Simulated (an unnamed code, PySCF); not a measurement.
Gas-phase reaction 2 R1 → P1, each structure at its B3LYP-D3(BJ)/def2-TZVP stationary point, reached from a drawn start (curvature not checked).
P1, N2O2, the symmetric NO dimer cis-ONNO (charge 0, multiplicity 1, Z-matrix in Å and degrees):
```
N
O 1 1.1464
N 1 1.9792 2 101.07
O 3 1.1464 1 101.07 2 0.00
```
R1: NO (SMILES [N]=O), charge 0, multiplicity 2.

P less R. No zero-point or thermal terms; singlets are restricted closed shells (the NO dimer has strong diradical, multireference character, and a lower broken-symmetry singlet was not ruled out, so all its energies here, CCSD(T) included, are uncertain); open shells are unrestricted; no spin–orbit coupling. One arrangement of each flexible species, with no search for the lowest. No counterpoise correction.

Frozen-core correlation throughout.

Run with the unnamed code; PySCF for the D3/D4 terms. All values are computed, each at the level named.

Total energies in hartree:

```
structure  PBE/def2-TZVPPD  B3LYP-D3(BJ)/def2-TZVPPD  CCSD(T)/aug-cc-pVTZ
---------  ---------------  ------------------------  -------------------
P1             -259.650473               -259.894466          -259.453143
R1             -129.816571               -129.948418          -129.725961
```

Question: Work out the reaction energy at each level in kcal/mol (1 hartree = 627.50947 kcal/mol), and say how far PBE/def2-TZVPPD lies from CCSD(T)/aug-cc-pVTZ.

Answer: 
- PBE/def2-TZVPPD: (-259.650473) − 2 × (-129.816571) = -0.017331 hartree = -10.88 kcal/mol
- B3LYP-D3(BJ)/def2-TZVPPD: (-259.894466) − 2 × (-129.948418) = 0.002370 hartree = 1.49 kcal/mol
- CCSD(T)/aug-cc-pVTZ: (-259.453143) − 2 × (-129.725961) = -0.001221 hartree = -0.77 kcal/mol
PBE/def2-TZVPPD less CCSD(T)/aug-cc-pVTZ: -10.11 kcal/mol. CCSD(T)/aug-cc-pVTZ is the level counted from, the highest shown, and no exact or measured value.
